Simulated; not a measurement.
Values are calculated unless marked as measured or tabulated.
Mc, configuration [Rn] 5f14 6d10 7s2 7p3 (a chosen configuration; the ground configuration is not known). Level of theory: non-relativistic Kohn-Sham, PW91, spin-polarised, spherical densities, point nucleus; open shells are filled with parallel spins first (spin-orbit coupling, left out, can overturn this in heavy ions); relativity is left out, which matters for an element this heavy (a radial shooting solver on a logarithmic mesh with Libxc functionals).

Normalised radial functions P(r) = r R(r), r in bohr:

```
   r/bohr * 6d down, o 7s down, + 7p up (the largest magnitude, 0.948, reaches the edge; | marks zero, & curves that meet)
 0.002198                             &o
 0.003027                             &o
 0.004168                             & o
 0.005787                             & o
 0.007969                             *+o
  0.01097                             *&
  0.01523                             o&
  0.02098                            o| &
  0.02912                           o | +*
  0.04011                          o  |+   *
  0.05523                            o+      *
  0.07667                           + | o    *
   0.1056                           + |  *o
   0.1454                        *    o+
   0.2019                   *    o    |   +
    0.278                          *o |+
   0.3828                         +   |     o    *
   0.5314                         +   |   o        *
   0.7318                      o*     |    +
    1.008     *              o        |       +
    1.399  *                          +    o
    1.927            *    +           |                 o
    2.653           +          *      |                   o
    3.683              +            * |           o
    5.072                     +       *    o
    6.985                          +  *o
    9.697                            +&
```

6d down: eigenvalue -27.983 eV, 3 radial nodes at r = 0.119, 0.295, 0.674 bohr, <r> = 1.42 bohr, 90 % of the charge inside 2.06 bohr. 7s down: eigenvalue -9.236 eV, 6 radial nodes at r = 0.0166, 0.0605, 0.145, 0.301, 0.598, 1.28 bohr, <r> = 2.71 bohr, 90 % of the charge inside 3.94 bohr. 7p up: eigenvalue -5.125 eV, 5 radial nodes at r = 0.0514, 0.138, 0.299, 0.617, 1.39 bohr, <r> = 3.34 bohr, 90 % of the charge inside 4.92 bohr.

The run behind this needed 0.33 s on one thread (processor not recorded).
